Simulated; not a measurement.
C3H7Cu⁺, that is Cu(C2H4)Me with one electron fewer. The state is a doublet with charge 1. Geometry PBE-D4/def2-SVP, that of the neutral singlet; atoms count from 1.

```xyz
11

Cu   -0.0397   -0.0589   -0.2878
C    -0.4804    0.0872    1.7477
C     0.8050    0.5315    1.5178
H    -1.3302    0.7888    1.8037
H    -0.6822   -0.9491    2.0682
H     1.6753   -0.1341    1.6487
H     1.0272    1.6041    1.3841
C    -0.2077   -0.4095   -2.1712
H     0.4986   -1.1944   -2.5185
H    -0.0310    0.5010   -2.7839
H    -1.2349   -0.7665   -2.4088
```

Q: Estimate the Mulliken populations from the PBE0/def2-TZVP orbitals of the program.

A: 
```csv
atom,charge (e),spin (α − β),d electrons
Cu1,0.24,0.50,9.68
C2,-0.17,0.00,–
C3,-0.18,-0.01,–
H4,0.22,0.00,–
H5,0.22,0.00,–
H6,0.22,0.00,–
H7,0.22,0.00,–
C8,-0.37,0.53,–
H9,0.20,-0.01,–
H10,0.20,-0.01,–
H11,0.21,-0.01,–
```
Mulliken values and Mayer orders depend strongly on the basis.

Q: Where does the spin sit?

A: Summed by element: Cu 0.50, C 0.52, H -0.02, of 1 unpaired in all. Largest on single atoms: C8 0.53, Cu1 0.50, C3 -0.01.

Q: And the Mayer bond orders between bonded heavy atoms (over 0.3)?

A: Cu1–C2 0.48 (2.09 Å); Cu1–C3 0.49 (2.08 Å); Cu1–C8 0.77 (1.92 Å); C2–C3 1.47 (1.38 Å).
